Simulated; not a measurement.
The numbers below are computed, except where a source is named.
Am45+, 50 electrons, occupied as [Kr] 4d10 4f4. Level of theory: scalar-relativistic Kohn-Sham, r2SCAN, spin-polarised, spherical densities, finite nucleus; open shells are filled with parallel spins first (spin-orbit coupling, left out, can overturn this in heavy ions); meta-GGA in the generalised Kohn-Sham scheme; Fermi nuclear charge, rms radius 5.9048 fm (a radial shooting solver on a logarithmic mesh with Libxc functionals).

Local quantities along the radius. ELF = 1/(1 + alpha^2) is the electron localisation function; alpha = (tau - tau_W)/tau_unif compares the Pauli kinetic energy density with that of the uniform gas (summed over spins); r v_xc is r times the local exchange-correlation potential of spin up (hartree bohr, multiplicative part alone). tau is taken from the large components.

r (bohr),ELF,alpha,r v_xc
0.0006021,1.000,0.01674,-0.1483
0.0007777,1.000,0.01838,-0.1664
0.0009966,1.000,0.02052,-0.1890
0.001287,0.999,0.02356,-0.2176
0.001663,0.999,0.02791,-0.2522
0.002148,0.999,0.03435,-0.2932
0.002775,0.998,0.04432,-0.3404
0.003556,0.996,0.05996,-0.3917
0.004593,0.992,0.08781,-0.4500
0.005934,0.981,0.1398,-0.5135
0.007665,0.944,0.2440,-0.5825
0.009822,0.831,0.4511,-0.6340
0.01269,0.579,0.8529,-0.5837
0.01639,0.362,1.326,-0.5844
0.02117,0.367,1.314,-0.6946
0.02735,0.565,0.8772,-0.8684
0.03505,0.727,0.6127,-1.019
0.04527,0.708,0.6415,-1.088
0.05848,0.478,1.045,-1.036
0.07554,0.363,1.326,-1.004
0.0968,0.581,0.8495,-1.374
0.125,0.724,0.6177,-1.523
0.1615,0.477,1.046,-1.312
0.2086,0.276,1.619,-1.201
0.2695,0.662,0.7139,-1.732
0.3454,0.770,0.5460,-1.667
0.4461,0.558,0.8896,-1.175
0.5763,0.110,2.848,-0.3861
0.7444,0.003,18.92,-0.2314
0.954,0.000,267.8,-0.05518

On this mesh the ELF has minima near r = 0.019, 0.076, 0.21 bohr, which separate the shells, and maxima near 0.040 (0.74), 0.13 (0.72), 0.35 (0.77).

Time and hardware: the calculation behind this took 0.17 s of wall time on one thread of Arm Neoverse V2. The host was shared with other jobs.
